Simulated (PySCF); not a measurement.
A species of formula C4H11F3N2Si has this rotational fingerprint, computed with PBE0/pcSseg-1 in PySCF (dipole) on a GFN2-xTB geometry, gas phase:

| Quantity | Value |
| --- | --- |
| Rotational constants | A = 2456, B = 415.0, C = 398.9 MHz |
| Dipole components | \|μa\| = 1.92 D, \|μb\| = 1.09 D, \|μc\| = 1.21 D |
| Inertial defect | -156.60 u·Å² |
| κ | -0.98 |

Question: Which structure is it? (One computed conformer of each.)
A. `[CH3:1][CH2:2][NH:3][SiH2:4][NH:5][CH2:6][C:7]([F:8])([F:9])[F:10]` with C1–C2–N3–Si4 -149°, C2–N3–Si4–N5 179°, N3–Si4–N5–C6 180°, Si4–N5–C6–C7 -145°
B. `[NH2:1][CH2:2][CH2:3][SiH2:4][NH:5][CH2:6][C:7]([F:8])([F:9])[F:10]` with H–N1–C2–C3 59° and -59°, N1–C2–C3–Si4 -179°, C2–C3–Si4–N5 58°, C3–Si4–N5–C6 -172°, Si4–N5–C6–C7 -81°
C. `[CH3:1][C:2]([CH3:3])([NH:4][SiH2:5][NH2:6])[C:7]([F:8])([F:9])[F:10]` with C1–C2–N4–Si5 151°, C2–N4–Si5–N6 -73°, N4–Si5–N6–H 175° and -49°
D. `[NH2:1][SiH2:2][CH2:3][CH2:4][NH:5][CH2:6][C:7]([F:8])([F:9])[F:10]` with H–N1–Si2–C3 -177° and 45°, N1–Si2–C3–C4 175°, Si2–C3–C4–N5 169°, C3–C4–N5–C6 68°, C4–N5–C6–C7 68°
E. `[NH2:1][SiH:2]([NH2:3])[CH2:4][CH2:5][CH2:6][C:7]([F:8])([F:9])[F:10]` with H–N1–Si2–N3 163° and -59°, N1–Si2–N3–H 71° and -67°, N1–Si2–C4–C5 -176°, Si2–C4–C5–C6 180°, C4–C5–C6–C7 -178°
F. `[CH3:1][CH2:2][NH:3][Si@@H:4]([NH:5][CH3:6])[C:7]([F:8])([F:9])[F:10]` with C1–C2–N3–Si4 83°, C2–N3–Si4–N5 72°, N3–Si4–N5–C6 168°

Answer: D. It is N[SiH2]CCNCC(F)(F)F, a near-prolate asymmetric top, point group C1. The candidates at the same level (rigid rotor, commonest isotopes):

```
                 SMILES  A (MHz)  B (MHz)  C (MHz)  μa (D)  μb (D)  μc (D)  Δ (u·Å²)  point group                        rotor
    N[SiH2]CCNCC(F)(F)F     2456    415.0    398.9    1.92    1.09    1.21   -156.60           C1  near-prolate asymmetric top
    NCC[SiH2]NCC(F)(F)F     2912    407.8    393.4    1.18    0.07    0.35   -128.35           C1  near-prolate asymmetric top
CC(C)(N[SiH2]N)C(F)(F)F     1864    754.5    696.9    2.24    1.71    0.60   -215.74           C1  near-prolate asymmetric top
    CCN[SiH2]NCC(F)(F)F     3068    369.9    357.5    2.36    0.32    0.69   -117.32           C1  near-prolate asymmetric top
 CCN[Si@@H](NC)C(F)(F)F     1421    758.5    576.0    3.22    1.87    0.30   -144.52           C1               asymmetric top
   N[SiH](N)CCCC(F)(F)F     2743    376.4    359.9    3.94    1.14    0.84   -122.61           C1  near-prolate asymmetric top
```

`NCC[SiH2]NCC(F)(F)F` has A 19 % too high; `CCN[Si@@H](NC)C(F)(F)F` has B 83 % too high; `N[SiH](N)CCCC(F)(F)F` has A 12 % too high; `CCN[SiH2]NCC(F)(F)F` has A 25 % too high; `CC(C)(N[SiH2]N)C(F)(F)F` has B 82 % too high. No structure here is proved a minimum.

Time and hardware: 6 timed runs behind this (PBE0/pcSseg-1 NMR shielding; inputs of 21 atoms) took 70 to 96 s of wall time each (median 76 s), on one thread of Intel Xeon Platinum 8259CL. The hosts were shared with other jobs.
